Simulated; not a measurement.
Consider the ligand exchange at a B–O bond: `CBO[SiH](O)F` + `CCO` → `CBOCC` + `O[SiH](O)F`.

Isolated molecules relaxed with PBE0-D4/def2-TZVP; ΔE leaves out vibrations. CCSD(T)/CBS adds triple-zeta CCSD(T) − MP2 to the extrapolated MP2 energy (def2 sets, frozen cores). This one scheme is used for every species. DFT in def2-TZVPP. B3LYP here is the variant with VWN-RPA as its local correlation; programs differ in this. Each species was taken in one conformer, which may not be the lowest.

```
             level  ΔE (kcal/mol)  difference from CCSD(T)/CBS
            PBE-D4           -4.2                         -0.5
         r2SCAN-D4           -3.8                         -0.1
           PBE0-D4           -3.6                          0.1
          B3LYP-D4           -3.5                          0.2
           ωB97X-V           -3.5                          0.2
           ωB97M-V           -3.7                          0.0
            B2PLYP           -3.8                         -0.1
            r2SCAN           -3.9                         -0.2
              PBE0           -3.7                          0.0
             B3LYP           -3.6                          0.1
    MP2/def2-TZVPP           -4.1                         -0.4
SCS-MP2/def2-TZVPP           -3.7                          0.0
    MP2/def2-QZVPP           -4.0                         -0.3
SCS-MP2/def2-QZVPP           -3.6                          0.1
      HF/CBS(def2)           -1.6                          2.1
     MP2/CBS(def2)           -4.0                         -0.3
       CCSD(T)/CBS           -3.7                            0
```

Largest T1 diagnostic among the species: 0.012.

In def2-TZVPP, CCSD(T) changes the Hartree–Fock value by −2.0 kcal/mol (the triples alone add −0.3 kcal/mol) and MP2 changes it by −2.4 kcal/mol.

CCSD(T)/CBS has its own doubt, a few kJ/mol and more with outer-core shells, so smaller differences from it don't rank the levels.

Wall times of runs on species here (7 to 14 atoms): PBE-D4/def2-TZVPP single point (4 runs), 1.6 to 4.2 s each on 2 to 4 threads; wB97X-V/def2-TZVPP single point (4 runs), 4 to 13 s each on 2 to 4 threads; wB97M-V/def2-TZVPP single point (4 runs), 5.5 to 19 s each on 2 to 4 threads; CCSD(T)/def2-TZVPP single point (4 runs), 2.9 s to 6.3 min each on 2 to 4 threads, plus one NVIDIA H100 GPU for one of the runs. The processor was AMD EPYC 9R45 (where recorded). Some hosts and some GPUs were shared, and the program was a development build.
